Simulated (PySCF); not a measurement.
Lowest triplet excitation (TDA) (eV) of eight silicon and germanium compounds: TDA-PBE beside TDA-M06-2X, computed with PySCF for isolated molecules in the bases named; differences from unrounded values. The eight are the first of their class met in an unordered collection, after screening for sound electronic states; none was chosen by its value. Each molecule has one DFT geometry for both levels.

| molecule | basis | TDA-M06-2X |
|---|---|---|
| CH7NSi3, SMILES [SiH3][Si@H]1N=C[SiH2]1 | def2-SVPD | 2.86 |
| C2H6F2Si, SMILES C[C@@H](F)[SiH2]F | def2-SVPD | 7.12 |
| C2H10OSi3, SMILES O=CC[SiH2][SiH2][SiH3] | def2-SVPD | 3.60 |
| GeH8N2Si, SMILES N[SiH2][GeH2][NH2] | def2-SVPD | 5.56 |
| FGeH7Si2, SMILES F[SiH2][SiH2][GeH3] | def2-SVPD | 5.48 |
| N,N-dimethyl-1-methylsilylmethanamine (C₄H₁₃NSi), SMILES C[SiH2]CN(C)C | def2-SVPD | 5.88 |
| FH₅SSi₂, SMILES F[SiH2]S[SiH3] | def2-SVPD | 5.90 |
| ClF₂H₃SSi₂, SMILES F[SiH](F)S[SiH2]Cl | def2-SVPD | 5.99 |

**Question.** Estimate the TDA-PBE values and say how TDA-PBE differs from TDA-M06-2X over the set. (An estimate is asked for; the answer gives what the named calculation found.)

**Answer.** 
```
molecule                                                                TDA-PBE  difference
----------------------------------------------------------------------  -------  ----------
CH7NSi3, SMILES [SiH3][Si@H]1N=C[SiH2]1                                    2.76       -0.10
C2H6F2Si, SMILES C[C@@H](F)[SiH2]F                                         6.03       -1.09
C2H10OSi3, SMILES O=CC[SiH2][SiH2][SiH3]                                   3.45       -0.15
GeH8N2Si, SMILES N[SiH2][GeH2][NH2]                                        4.65       -0.90
FGeH7Si2, SMILES F[SiH2][SiH2][GeH3]                                       4.93       -0.54
N,N-dimethyl-1-methylsilylmethanamine (C₄H₁₃NSi), SMILES C[SiH2]CN(C)C     4.64       -1.25
FH₅SSi₂, SMILES F[SiH2]S[SiH3]                                             5.17       -0.74
ClF₂H₃SSi₂, SMILES F[SiH](F)S[SiH2]Cl                                      5.37       -0.62
```
TDA-PBE lies below TDA-M06-2X in 8 and above it in 0 of the eight; the mean signed difference is -0.67 and the largest -1.25 eV.
